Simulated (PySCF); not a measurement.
A GIAO shielding run with PySCF (density fitting, scalar relativity only through the core potential, gas phase) on [Ru(CO)6]2+ (SMILES [O+]#[C-]->[Ru+2](<-[C-]#[O+])(<-[C-]#[O+])(<-[C-]#[O+])(<-[C-]#[O+])<-[C-]#[O+]):

```
$ OMP_NUM_THREADS=1 python probes_run.py task.json out

{"job": {"kind": "nmr", "xc": "PBE0", "basis": {"default": "pcSseg-1", "Ru": "def2-TZVP"}}, "charge": 2, "multiplicity": 1}
Ru     0.003220    -0.003497     0.001736
C     -0.018538    -0.016527     2.018994
O     -0.031529    -0.023161     3.137084
C      0.022973     0.008464    -2.015206
O      0.029843     0.014835    -3.133394
C      2.020838    -0.000253     0.022101
O      3.138983     0.001063     0.033187
C     -2.013455    -0.006948    -0.017906
O     -3.131656    -0.009007    -0.027232
C      0.000075     2.013137     0.011353
O     -0.001662     3.131379     0.016708
C      0.005887    -2.021739    -0.009422
O      0.005651    -3.139855    -0.015793
```

Hardware: 1 thread of an AMD EPYC, shared host. The job also computes population analyses, field gradients.

Problem. How large is the calculation?

Solution. 98 electrons, 244 basis functions and 1311 auxiliary functions.

Problem. How long does it take, and how much memory does it need?

Solution. 2.9 min of wall time, with 14 SCF cycles and 5 response iterations; peak memory 1.4 GiB. Times on a shared host scatter by some tens of per cent.

Problem. And these other runs on the same molecule and hardware: GIAO shielding at B3LYP/pcSseg-1 (def2-TZVP on Ru)?

Solution. B3LYP/pcSseg-1 (def2-TZVP on Ru): 244 functions, 110 s.
